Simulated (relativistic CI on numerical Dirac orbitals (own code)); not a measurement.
# Electric-dipole transitions in Cm50+

Computed by Dirac-Coulomb-Breit CI, orbitals from a KLI potential per configuration, model QED, unscaled Slater integrals (own radial code, finite nucleus).

Configuration list (outside the closed core [Ar] 3d10): 4s2 4p6 4d10, 4s2 4p6 4d9 4f, 4s2 4p5 4d10 4f, 4s 4p6 4d10 4f, 4s2 4p6 4d9 5s, 4s2 4p6 4d9 5p, 4s2 4p6 4d9 5d, 4s2 4p5 4d10 5s, 4s2 4p6 4d9 5f, 4s2 4p5 4d10 5p, 4s2 4p6 4d9 5g, 4s2 4p6 4d9 6s, 4s2 4p5 4d10 5d, 4s 4p6 4d10 5s, 4s2 4p6 4d9 6p, 4s2 4p5 4d10 5f, 4s2 4p6 4d9 6d, 4p6 4d10 4f2, 4p6 4d9 4f3, 4p5 4d10 4f3, 4p6 4d9 4f2 5s, 4p6 4d9 4f2 5p, 4p6 4d9 4f2 5d. Double excitations out of closed p, d and f shells are left out; levels of such configurations are missing from the list, as are those of other unlisted configurations, and high levels can miss mixing partners. These lack a partner that the ground configuration has and come out too high: 4s2 4p5 4d10 5s, 4s2 4p6 4d9 5f, 4s2 4p5 4d10 5p, 4s2 4p6 4d9 5g, 4s2 4p6 4d9 6s.

```
λ vac (Å)                      Lower                      Upper   A (s⁻¹)        gf  Branching (%)
   8.5890      4s2 4p6 4d10 1S_0 [1]  4s2 4p6 4d9 5f 1P°_1 [94]  5.31e+13  1.76e+00           99.0
   8.9587      4s2 4p6 4d10 1S_0 [1]  4s2 4p6 4d9 5f 1P°_1 [84]  7.43e+13  2.68e+00           99.5
   10.337   4s2 4p6 4d9 4f 3P°_1 [3]  4s2 4p6 4d9 5g 3D_2 [101]  2.51e+13  2.01e+00           47.1
   10.355  4s2 4p6 4d9 4f 3H°_4 [14]  4s2 4p6 4d9 5g 3I_5 [118]  4.93e+13  8.71e+00           96.3
   10.365   4s2 4p6 4d9 4f 3D°_2 [5]  4s2 4p6 4d9 5g 3F_3 [104]  2.20e+13  2.48e+00           42.0
   10.371   4s2 4p6 4d9 4f 3H°_5 [4]  4s2 4p6 4d9 5g 3I_6 [102]  4.90e+13  1.03e+01           96.2
   10.383   4s2 4p6 4d9 4f 3F°_3 [6]  4s2 4p6 4d9 5g 3G_4 [106]  3.28e+13  4.76e+00           63.5
   10.386   4s2 4p6 4d9 4f 3G°_4 [7]  4s2 4p6 4d9 5g 3H_5 [107]  4.13e+13  7.35e+00           81.0
   10.399  4s2 4p6 4d9 4f 3G°_3 [16]  4s2 4p6 4d9 5g 3H_4 [122]  3.74e+13  5.46e+00           73.3
   10.500   4s2 4p6 4d9 4f 1D°_2 [9]  4s2 4p6 4d9 5g 1F_3 [105]  3.09e+13  3.57e+00           59.9
   10.511   4s2 4p6 4d9 4f 3H°_6 [8]  4s2 4p6 4d9 5g 3I_7 [103]  5.02e+13  1.25e+01           99.6
   10.520  4s2 4p6 4d9 4f 3H°_5 [18]  4s2 4p6 4d9 5g 3I_6 [120]  5.00e+13  1.08e+01           99.6
   10.529  4s2 4p6 4d9 4f 3F°_3 [19]  4s2 4p6 4d9 5g 3F_4 [123]  3.57e+13  5.34e+00           69.7
   10.531  4s2 4p6 4d9 4f 3F°_4 [10]  4s2 4p6 4d9 5g 3G_5 [108]  4.21e+13  7.70e+00           83.2
   10.536  4s2 4p6 4d9 4f 3G°_4 [20]  4s2 4p6 4d9 5g 3H_5 [124]  4.60e+13  8.42e+00           91.4
   10.546  4s2 4p6 4d9 4f 3G°_5 [11]  4s2 4p6 4d9 5g 3H_6 [109]  4.48e+13  9.71e+00           89.3
   10.551  4s2 4p6 4d9 4f 3D°_3 [12]  4s2 4p6 4d9 5g 1G_4 [110]  3.85e+13  5.78e+00           76.1
   29.045      4s2 4p6 4d10 1S_0 [1]  4s2 4p6 4d9 4f 1P°_1 [21]  1.01e+13  3.82e+00          100.0
   35.256   4s2 4p6 4d9 4f 3H°_5 [4]  4s2 4p5 4d10 4f 3G_4 [23]  2.03e+12  3.41e+00           78.4
   35.291   4s2 4p6 4d9 4f 3H°_6 [8]  4s2 4p5 4d10 4f 3G_5 [26]  1.97e+12  4.04e+00           76.4
```

Terms are leading LS components. Brackets give the number of a level in order of energy, since labels repeat. The list gives strong lines, with weight on those to low levels, without lines whose two gauges differ by over a factor of 2.5, among the lowest 400 of 2658 levels, so that lines to higher ones, which can be the strongest, are missing. Levels whose partners in the same complex of configurations lie outside the list can be far off, and so can their lines. Rates are taken at the computed energies, electric ones in the length gauge.

At this charge energies of transitions that change n are usually good to better than 1 %, and those within a shell (Δn = 0) to a few per cent.

LS names give the leading component of a level, which can be under half, so a name can repeat, a term be missing and a line seem to break the LS rules.

The calculation behind this took 3.3 s of wall time on one thread of Intel Xeon 6975P-C (Granite Rapids). The host was shared with other jobs.
